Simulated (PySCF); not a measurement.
Compound: C₂H₁₀GeN₂Si.
Cartesian coordinates in Å at the PBE0-D3(BJ)/def2-SVP level; atoms count from 1:
```
atom  x, y, z in Å
C1     3.293    0.381    0.392
N2     2.498    1.529    0.712
C3     1.258    1.407    0.928
Ge4    0.129   -0.223    0.893
N5    -1.578    0.348    1.284
Si6   -2.584    1.361    0.301
H7     4.097    0.278    1.139
H8     2.737   -0.578    0.345
H9     3.792    0.542   -0.578
H10    0.699    2.327    1.178
H11    0.171   -0.913   -0.488
H12    0.510   -1.236    1.991
H13   -1.999   -0.104    2.090
H14   -3.276    2.404    1.120
H15   -1.680    2.019   -0.693
H16   -3.647    0.622   -0.457
```

Computed at PBE0/pcSseg-1 (PySCF, non-relativistic), with Q(14N) = 0.02044 b, Q(73Ge) = −0.196 b: N2, 14N (I = 1): χzz = -5.514 MHz, η = 0.439; Ge4, 73Ge (I = 9/2): χzz = -41.71 MHz, η = 0.075; N5, 14N (I = 1): χzz = -4.346 MHz, η = 0.234.

Where would the pure quadrupole (NQR) lines of 14N at N2 fall for the rigid, isolated species?

From ν± = (3/4)|χ|(1 ± η/3) and ν0 = |χ|η/2: ν+ 4.741 MHz, ν− 3.530 MHz, ν0 1.211 MHz (C=N nitrogen).

Where would the pure quadrupole (NQR) lines of 73Ge at Ge4 fall for the rigid, isolated species?

From the eigenvalues of H = χ/[4I(2I − 1)] × [3Iz² − I(I + 1) + η(Ix² − Iy²)], steps between neighbouring levels, labelled as for η = 0: ±1/2↔±3/2 1.825 MHz, ±3/2↔±5/2 3.451 MHz, ±5/2↔±7/2 5.209 MHz, ±7/2↔±9/2 6.949 MHz (germanium bonded to C, N and 2 H).

Find the zero-field quadrupole resonance frequencies of 14N at N5.

From ν± = (3/4)|χ|(1 ± η/3) and ν0 = |χ|η/2: ν+ 3.514 MHz, ν− 3.005 MHz, ν0 0.509 MHz (silicon-bound nitrogen).

In a crystal, neighbours and librations shift these lines. The calculation is non-relativistic, for germanium too. With so small a basis the couplings can be 20 % off.

One conformer stands for the species.

The PBE0/pcSseg-1 NMR shielding run behind this (16 atoms in its input) took 75 s on one thread of Intel Xeon at 2.5 GHz, with a peak memory of 0.81 GiB. The host was shared with other jobs, which can slow a run.
